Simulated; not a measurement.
# Abstraction of H: GeH(CH3)3 + C3H6N → GeH(CH2)(CH3)2 + C3H7N

Species: GeH(CH3)3, singlet; C3H6N `C=CC[NH]`, doublet; GeH(CH2)(CH3)2, doublet; C3H7N (allylamine) `C=CCN`, singlet. A radical takes H: the energy is the difference in strength between the C–H bond broken and the N–H bond made.

Shapes, held fixed at every level: PBE0-D4/def2-TZVP. Flexible molecules stand in one conformer, not always the lowest. Programs: an electronic-structure code. The zero-point and thermal change to 298 K, harmonic and unscaled (PBE0-D4/def2-TZVP), is +3.9 kJ/mol.

Question: Estimate ΔH(298 K) of this reaction.

Answer: The highest level, CCSD(T)/def2-TZVPP, gives ΔH(298 K) = +16.4 kJ/mol; the levels span +10.6 to +28.8. The column of differences is taken from that level and isn't an error. No measured value is set beside it here. Open shells run unrestricted unless RO is named. Relativity is left out for Ge unless named. Correlated rows may include outer-core shells of Ge, which these sets cover unevenly.

```csv
level,kind,ΔH(298 K) (kJ/mol),less CCSD(T)/def2-TZVPP
HF/def2-SVP,Hartree–Fock,+28.8,+12.4
SPW92/def2-TZVPP,LDA,+14.8,-1.6
B3LYP-D4/def2-TZVPP,global hybrid,+20.9,+4.5
wB97M-V/def2-TZVPP,range-separated hybrid,+19.2,+2.8
MP2/def2-SVP,perturbation theory,+10.6,-5.8
CCSD/def2-SVP,coupled cluster or CI,+20.5,+4.1
CCSD(T)/def2-TZVPP,coupled cluster or CI,+16.4,0.0
```

Run times: 24 timed runs behind this (inputs of 10 to 14 atoms) needed 0.85 s to 2.8 min of wall time each (median 13 s), on 2 to 4 threads of Intel Xeon Platinum 8488C (where recorded), plus one NVIDIA H100 GPU for 6 of the runs. Some hosts and some GPUs were shared with other jobs. The program was a development build.
